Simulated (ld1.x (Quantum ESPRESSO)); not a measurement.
# What the settings do to the ultrasoft potential of Ra (Z = 88)

Base potential:

- Element: radium (Ra)
- Generator: ld1.x (Quantum ESPRESSO) 7.5
- Type: ultrasoft
- Functional: PBE
- Relativity: scalar-relativistic
- Frozen core: [Xe] 4f14 5d10
- Valence charge: 10
- Reference configuration: 6s2 6p6 6d0 7s1 7p1
- Partial waves: 6s (bound): rcut 2.35, rcutus 3.20 bohr; 7s (bound): rcut 2.35, rcutus 3.20 bohr; 6p (bound): rcut 3.10, rcutus 4.15 bohr; 7p (bound): rcut 3.10, rcutus 4.15 bohr; 6d (bound, empty): rcut 3.45, rcutus 4.80 bohr; 6d channel at 3.6 Ry: rcut 3.45, rcutus 4.80 bohr; 5f channel at -0.1 Ry: rcut 3.25, rcutus 4.55 bohr; 5f channel at 2.35 Ry: rcut 3.25, rcutus 4.55 bohr
- Local potential: all-electron potential smoothed inside 3.60 bohr (lloc = -2)
- Core correction: Bessel-smoothed model core inside 3.25 bohr
- Augmentation charge: PSQ, inside the norm-conserving radii

All-electron outer shells of the reference configuration (PBE, scalar-relativistic, ld1.x):

| shell | level (eV) | outermost node (bohr) | outermost maximum (bohr) |
| --- | --- | --- | --- |
| 5p | -161.02 | 0.43 | 0.77 |
| 5d | -70.60 | 0.46 | 0.88 |
| 6s | -36.36 | 0.86 | 1.53 |
| 6p | -17.92 | 0.98 | 1.84 |
| 7s | -4.02 | 1.99 | 4.00 |
| 6d | -2.20 | 1.22 | 2.89 |
| 7p | -1.61 | 2.54 | 5.67 |

Cutoffs, loose and tight: the cutoffs (Ry, on a coarse ladder) from which the occupation-weighted sum of valence levels, in a spherical-Bessel basis at the reference potential, stays within 10 and 1 mRy of its value at 400 Ry. They do not see the model core or the augmentation charge, which bear on the density cutoff. Test errors are all-electron minus pseudo excitation energies from the reference, over the configurations 6s2 6p6 6d0 7s2 7p0; 6s2 6p6 6d0 7s1 7p0; 6s2 6p6 6d0 7s0 7p0; 6s2 6p5 6d0 7s2 7p0; 6s2 6p6 6d1 7s1 7p0; 6s2 6p6 6d0 7s0 7p2; 6s2 6p6 6d1 7s0 7p0. A dash means not determined; rows that change the core or the reference have their own tests.

```tsv
change	outcome	cutoff, loose	cutoff, tight	bound ghosts	largest test error (meV)
base	generated	8 Ry	10 Ry	none	test run stopped at test 1 of 7 (negative rho)
all radii but the core radius scaled by about 0.77 (s 2.44, p 3.18, d 3.68, f 3.48 bohr, rcut 1.80/2.38/2.64/2.48); local potential all-electron potential smoothed inside 2.76 bohr (lloc = -2)	failed: chargeps: negative rho	–	–	–	–
all radii but the core radius scaled by about 0.83 (s 2.66, p 3.44, d 3.98, f 3.78 bohr, rcut 1.94/2.58/2.86/2.70); local potential all-electron potential smoothed inside 2.98 bohr (lloc = -2)	failed: chargeps: negative rho	–	–	–	–
all radii but the core radius scaled by about 0.93 (s 2.96, p 3.84, d 4.44, f 4.22 bohr, rcut 2.18/2.88/3.20/3.02); local potential all-electron potential smoothed inside 3.34 bohr (lloc = -2)	failed: chargeps: negative rho	–	–	–	–
all radii but the core radius scaled by about 1.08 (s 3.46, p 4.50, d 5.20, f 4.92 bohr, rcut 2.54/3.36/3.74/3.52); local potential all-electron potential smoothed inside 3.90 bohr (lloc = -2)	generated	8 Ry	10 Ry	none	test run stopped at test 1 of 7 (negative rho)
all radii but the core radius scaled by about 1.13 (s 3.62, p 4.70, d 5.44, f 5.16 bohr, rcut 2.66/3.52/3.90/3.68); local potential all-electron potential smoothed inside 4.08 bohr (lloc = -2)	generated	8 Ry	10 Ry	none	test run stopped at test 1 of 7 (negative rho)
all radii but the core radius scaled by about 1.20 (s 3.86, p 5.00, d 5.78, f 5.48 bohr, rcut 2.84/3.74/4.16/3.92); local potential all-electron potential smoothed inside 4.34 bohr (lloc = -2)	generated	6 Ry	8 Ry	none	test run stopped at test 2 of 7 (negative rho), 1 before it not solved
all radii but the core radius scaled by about 1.29 (s 4.14, p 5.36, d 6.20, f 5.88 bohr, rcut 3.04/4.00/4.46/4.20); local potential all-electron potential smoothed inside 4.66 bohr (lloc = -2)	failed: compute_chi: phi_in too large before r_c	–	–	–	–
all radii but the core radius scaled by about 1.40 (s 4.48, p 5.82, d 6.72, f 6.38 bohr, rcut 3.30/4.34/4.84/4.56); local potential all-electron potential smoothed inside 5.04 bohr (lloc = -2)	failed: compute_chi: phi_in too large before r_c	–	–	–	–
```

Reading the sweep of the scale of all radii but the core radius (base = 1) (base included, trends over the rows without a ghost): The loose cutoff falls from 8 Ry at 1 to 6 Ry at 1.2. A larger radius leaves more room for a smooth pseudo-wave, so fewer plane waves are needed; a smaller one forces it to follow the all-electron wave where it bends sharply. The generation fails at 0.77, 0.83, 0.93, 1.29, 1.4.

Time and hardware: 9 timed runs behind this (5 unconverged or failed) lasted 0.2 to 2.7 s of wall time each (median 0.24 s), on one thread (processor not recorded).
